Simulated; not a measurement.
Computed with an electronic-structure code on PBE0-D4/def2-TZVP structures; ΔE is electronic, products minus reactants. CBS: MP2 limit from def2 TZ/QZ plus the TZ coupled-cluster correction, frozen cores. Functionals use def2-TZVPP. B3LYP here is the variant with VWN-RPA as its local correlation; programs differ in this. Scalar relativity is left out up to krypton. One conformer a species, not always the lowest.

Consider the redistribution: `C[CH2][Zn][Cl]` + `C=CBCl` → `C[CH2][ZnH]` + `C=CB(Cl)Cl`.

Task: Is it downhill or uphill in electronic energy at CCSD(T)/CBS, and by how much? (An estimate is asked.)

Result: The calculation gave: Uphill: ΔE = +0.74 eV.

Task: What do these levels give: LDA (SPW92), PBE-D4, r2SCAN0-D4, ωB97X-V, B2PLYP, PBE0, B3LYP, r2SCAN0, CCSD/def2-SVP, CCSD(T)/def2-SVP, CCSD(T)/def2-TZVPP, MP2/def2-QZVPP? (An estimate is asked.)

Result: The calculation gave: LDA (SPW92) 0.47, PBE-D4 0.55, r2SCAN0-D4 0.69, ωB97X-V 0.68, B2PLYP 0.71, PBE0 0.67, B3LYP 0.73, r2SCAN0 0.70, CCSD/def2-SVP 0.52, CCSD(T)/def2-SVP 0.47, CCSD(T)/def2-TZVPP 0.65, MP2/def2-QZVPP 0.69 eV.

Task: What do rigid-rotor, harmonic-oscillator terms from PBE0-D4/def2-TZVP frequencies (298.15 K, 1 bar) make of the CCSD(T)/CBS value? (Estimate.)

Result: The calculation gave: ΔZPE = -0.07 eV, ΔH = +0.67 eV, ΔS = -7 J/(mol·K), ΔG = +0.69 eV.

Largest T1 diagnostic among the species: 0.013.

Leaving LDA and LC-ωPBE aside and taking each functional with its dispersion term where it has one, the values, not all of them listed here, spread over 0.25 eV, from revPBE-D4 to BHLYP-D4. LDA lies −0.13 eV from PBE without D4. From BLYP to BHLYP (50 % exact exchange), in def2-TZVPP and without D4, ΔE moves by +0.12 eV.

Wall-clock times of runs on species here (8 to 9 atoms): revPBE-D4/def2-TZVPP single point (4 runs), 1.4 to 1.6 s each; BHLYP-D4/def2-TZVPP single point (4 runs), 2.1 to 2.5 s each; wB97X-V/def2-TZVPP single point (4 runs), 5.5 to 6.5 s each; PBE0-D4/def2-TZVP vibrational analysis (4 runs), 71 s to 1.7 min each. They ran on 2 to 4 threads of Arm Neoverse V1 or Arm Neoverse V2 (where recorded). Some hosts were shared with other jobs. The program was a development build.
